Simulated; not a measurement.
`O=CO[SiH2]CO` → `O=C[SiH](O)CO`  (isomerisation)

Calculated with an electronic-structure code (gas phase, PBE0-D4/def2-TZVP geometries, no zero-point term in ΔE). CCSD(T)/CBS adds triple-zeta CCSD(T) − MP2 to the extrapolated MP2 energy (def2 sets, frozen cores). DFT in def2-TZVPP. Each species was taken in one conformer, which may not be the lowest.

`O=CO[SiH2]CO`:

Z-matrix (Å, degrees):
```
Si
C 1 1.879
O 1 1.704 2 111.1
H 1 1.478 2 110.8 3 -113.5
H 1 1.480 2 112.1 3 121.8
O 2 1.421 1 105.7 3 162.7
H 2 1.096 1 109.2 3 -76.1
H 2 1.099 1 110.0 3 41.7
C 3 1.327 1 119.4 2 60.5
H 6 0.960 2 108.9 1 170.2
O 9 1.199 3 124.7 1 -3.2
H 9 1.100 3 111.3 1 177.0
```

`O=C[SiH](O)CO`:

Cartesian coordinates in Å:
```
O -0.366 -2.558 0.200
C 0.531 -1.746 0.234
Si 0.078 0.050 0.754
O -1.560 -0.016 0.886
C 0.486 1.305 -0.582
O -0.273 1.045 -1.753
H 1.563 -2.069 -0.029
H 0.758 0.374 2.039
H -1.892 -0.920 0.821
H 1.542 1.240 -0.861
H 0.330 2.330 -0.214
H -1.196 0.964 -1.495
```

(1) Is it downhill or uphill in electronic energy at CCSD(T)/CBS, and by how much? (Estimate.)

(2) What do these levels give: r2SCAN-D4, PBE, MP2/def2-TZVPP, SCS-MP2/def2-TZVPP, CCSD/def2-TZVPP, SCS-MP2/def2-QZVPP? (An estimate is asked.)

Largest T1 diagnostic among the species: 0.014.

Results:

(1) Computed: Uphill: ΔE = +0.37 eV.

(2) Computed: r2SCAN-D4 0.45, PBE 0.40, MP2/def2-TZVPP 0.43, SCS-MP2/def2-TZVPP 0.44, CCSD/def2-TZVPP 0.42, SCS-MP2/def2-QZVPP 0.41 eV.

In def2-TZVPP, CCSD(T) changes the Hartree–Fock value by −0.17 eV (the triples alone add −0.00 eV) and MP2 changes it by −0.15 eV.

Wall times of runs on species here (12 atoms): PBE0-D4/def2-TZVPP single point (2 runs), 3.2 to 9.5 s each; r2SCAN-D4/def2-TZVPP single point (2 runs), 5 to 11 s each; MP2/def2-QZVPP single point (2 runs), 27 to 72 s each; PBE0-D4/def2-TZVP relaxation (2 runs), 38 s to 3.4 min each; CCSD(T)/def2-TZVPP single point (2 runs), 5.6 to 6.7 min each. They ran on 4 threads of Arm Neoverse V2 or Intel Xeon at 2.5 GHz. The hosts were shared, and the program was a development build.
